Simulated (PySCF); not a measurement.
Compound: [Ti(CH3)2Cl2], C2H6Cl2Ti (singlet state).
Bonds: C1–Ti2, Ti2–C3, Ti2–Cl4, Ti2–Cl5. Hydrogens: H6, H7, H8 on C1; H9, H10, H11 on C3.

A GFN2-xTB structure was refined with PBE0-D3(BJ)/def2-SVP geometry optimisation, gas phase (PySCF). Its GFN2-xTB values:

| coordinate | GFN2-xTB |
| --- | --- |
| C1–Ti2 | 2.054 Å |
| C1–H6 | 1.101 Å |
| Ti2–Cl4 | 2.148 Å |
| Ti2–Cl5 | 2.148 Å |
| C1–Ti2–C3 | 104.3° |
| C1–Ti2–Cl4 | 108.5° |
| C1–Ti2–Cl5 | 109.0° |
| Cl4–Ti2–Cl5 | 116.1° |

Problem. How do these coordinates change at the PBE0-D3(BJ)/def2-SVP level?

Solution. 
| coordinate | PBE0-D3(BJ)/def2-SVP (Å or °) | change |
| --- | --- | --- |
| Ti2–Cl5 | 2.187 | +0.039 |
| Ti2–Cl4 | 2.180 | +0.032 |
| C1–Ti2 | 2.024 | -0.030 |
| C1–H6 | 1.103 | +0.002 |
| Cl4–Ti2–Cl5 | 119.3 | +3.2 |
| C1–Ti2–Cl4 | 106.8 | -1.7 |
| C1–Ti2–Cl5 | 108.7 | -0.3 |
| C1–Ti2–C3 | 104.4 | +0.1 |

The energy falls by 1.5 kcal/mol over 45 energy and gradient evaluations, the largest force component goes from 0.0211 to 4.5e-04 Eh/bohr, and the atoms move by 0.087 Å rms after alignment. The bond that changes most is Ti2–Cl5 (ends: titanium bonded to 2 C and 2 Cl; chlorine bonded to Ti), which lengthens by 0.039 Å. Bonds longer at the end by more than 0.005 Å: 2 of 10; shorter: 2. Rotational constants go from 2295, 1567, 1371 to 2395, 1506, 1335 MHz.

The run used 125 basis functions and 196 SCF cycles in all. Hardware: an Intel Xeon Platinum 8488C with one thread, no GPU, shared host with 96 logical CPUs at a one-minute load of 42. Cost: 5.1 min wall, 0.53 GiB resident at most.

Not checked by PBE0-D3(BJ)/def2-SVP frequencies.
